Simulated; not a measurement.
C7H10 can be A, `C1=C[C@H]2CC[C@@H]1C2`, or B, `C=CC(C=C)=CC`.

Program: an electronic-structure code. Geometries: PBE0-D4/def2-TZVP. ΔE: electronic, gas phase. CBS: MP2 limit from def2 TZ/QZ plus the TZ coupled-cluster correction, frozen cores. DFT in def2-TZVPP. One conformer a species, not always the lowest.

(1) Which is lower in electronic energy at CCSD(T)/CBS, and by how much? (Best estimate.)

(2) Give E(B) − E(A) in kcal/mol with PBE-D4, ωB97M-V, HF/def2-TZVPP, CCSD(T)/def2-TZVPP, BLYP-D4, CCSD(T)/def2-SVP, CCSD/def2-TZVPP. (Best estimate.)

Largest T1 diagnostic: 0.011.

Answers

(1) The program gave: A, by 21.1 kcal/mol.

(2) The calculation gave: PBE-D4 18.7, ωB97M-V 22.8, HF/def2-TZVPP 12.3, CCSD(T)/def2-TZVPP 21.6, BLYP-D4 5.9, CCSD(T)/def2-SVP 22.9, CCSD/def2-TZVPP 22.0. None reverses the order clearly.

The D4 term adds +2.3 kcal/mol with B3LYP and +1.0 kcal/mol with PBE0; it sums over pairs of atoms, weighted by their polarisabilities, and B3LYP, whose exchange is more repulsive, gets the larger term. From PBE to PBE0 (25 % exact exchange), in def2-TZVPP and without D4, E(B) − E(A) moves by +6.4 kcal/mol.

B3LYP here is the variant with VWN-RPA as its local correlation; programs differ in this.

Wall-clock times of runs on species here (17 atoms): BLYP-D4/def2-TZVPP single point (2 runs), 2.2 to 2.5 s each; PBE0-D4/def2-TZVP relaxation (2 runs), 15 to 60 s each. They ran on one NVIDIA H100 GPU, with 2 threads of AMD EPYC 7R13. The hosts and some GPUs were shared with other jobs. The program was a development build.
